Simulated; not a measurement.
Two structures of CH4BCl2N, singlet, reached by relaxing down either side of one saddle point (PBE0-D4/def2-TZVP). Energies are electronic, without zero-point energy. Basis: def2-TZVPP and def2-QZVPP; cores frozen in the correlated methods. Extrapolation: Hartree–Fock as exp(−7.88 √X), correlation as X^−2.97. First:

```
atom    x (Å)    y (Å)    z (Å)
  B1  -0.7700  -1.0321   0.3888
 Cl2  -1.4082  -2.5704  -0.1999
  N3   0.0342  -0.2708  -0.4400
  C4   0.6548   1.0038  -0.1624
  H5   0.2188  -0.6422  -1.3588
 Cl6  -1.1803  -0.5131   2.0223
  H7   0.3980   1.3198   0.8468
  H8   0.3089   1.7700  -0.8616
  H9   1.7436   0.9351  -0.2352
```

Second:

```
atom    x (Å)    y (Å)    z (Å)
  B1  -0.8128  -0.3558   1.3832
 Cl2  -0.4274  -2.1165  -1.7952
  N3  -0.1101   0.2236   0.5431
  C4   0.7097   1.0168  -0.2825
  H5  -0.3907  -1.2837  -0.7999
 Cl6  -1.7792  -1.1929   2.4859
  H7   1.0380   1.9151   0.2470
  H8   0.1734   1.3293  -1.1829
  H9   1.5990   0.4642  -0.5986
```

Q: Which bonds change from the first to the second?

A: CH₄BCl₂N ([CH3][NH][B]([Cl])[Cl]) → CH₃BClN ([CH3][N][B][Cl]) + HCl; bonds formed: Cl2–H5; bonds broken: B1–Cl2, N3–H5.

Q: Give the saddle point's structure and its height above each. (To be estimated.)

A: By the calculation: 3.124 eV above the first and 0.767 eV above the second (CCSD(T) at an estimated basis limit (MP2 extrapolated from triple and quadruple zeta, plus CCSD(T) − MP2 in triple zeta)).
```json
{"atom": "B1", "x (Å)": "-0.7632", "y (Å)": "-0.6399", "z (Å)": "0.9032"}
{"atom": "Cl2", "x (Å)": "-0.9612", "y (Å)": "-2.4139", "z (Å)": "-1.0287"}
{"atom": "N3", "x (Å)": "-0.0359", "y (Å)": "-0.0436", "z (Å)": "0.0259"}
{"atom": "C4", "x (Å)": "0.7609", "y (Å)": "1.1068", "z (Å)": "-0.2688"}
{"atom": "H5", "x (Å)": "-0.2813", "y (Å)": "-1.0663", "z (Å)": "-0.7844"}
{"atom": "Cl6", "x (Å)": "-1.6480", "y (Å)": "-1.1765", "z (Å)": "2.2239"}
{"atom": "H7", "x (Å)": "0.7902", "y (Å)": "1.8007", "z (Å)": "0.5731"}
{"atom": "H8", "x (Å)": "0.3554", "y (Å)": "1.6297", "z (Å)": "-1.1378"}
{"atom": "H9", "x (Å)": "1.7830", "y (Å)": "0.8030", "z (Å)": "-0.5062"}
```

No T1 diagnostic of these runs exceeds 0.014.

Labels in which every atom is bracketed show which atoms are joined, not bond orders.

For scale, one of the runs: CCSD(T)/def2-TZVPP, 233 basis functions, launched by `dft run in.yaml --threads 4 --pin off --events-out ev --progress --plain --max-ram 9574MiB`. Time: 3 min of wall clock on 4 CPU threads of an Intel Xeon; the host was shared. Peak host memory: 4.1 GiB.
